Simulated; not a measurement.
Exchange energies: the exact (Fock) value of the Kohn-Sham orbitals and density-functional approximations, as 100 (|E| - |E exact|)/|E exact|, negative where the magnitude is too small. Species: Zn [Ar] 3d10 4s2; Au [Xe] 4f14 5d10 6s1; Sr2+ [Kr]. Method: non-relativistic Kohn-Sham, LDA (Slater exchange, Perdew-Wang correlation), spin-polarised, spherical densities, point nucleus; computed with a radial shooting solver on a logarithmic mesh with Libxc functionals. Every spin shell is full or empty, so the densities are truly spherical. Functionals are evaluated on that one density, not self-consistently.

functional,Zn,Au,Sr2+
exact (hartree),-69.3717,-337.981,-101.574
LDA,-5.59,-3.77,-5.44
PW86,+0.57,-0.34,-0.02
SOGGA,-2.32,-1.77,-2.51
G96,+0.69,+0.51,+0.33
TPSS,+0.36,-0.38,-0.15
revTPSS,-0.38,-0.86,-0.84
SCAN,+0.52,+0.09,+0.25
Tao-Mo,-0.22,-0.79,-0.70
TASK,-2.41,-1.81,-2.37

Time and hardware: 3 timed runs behind this took 0.13 to 0.21 s of wall time each, on one thread (processor not recorded).
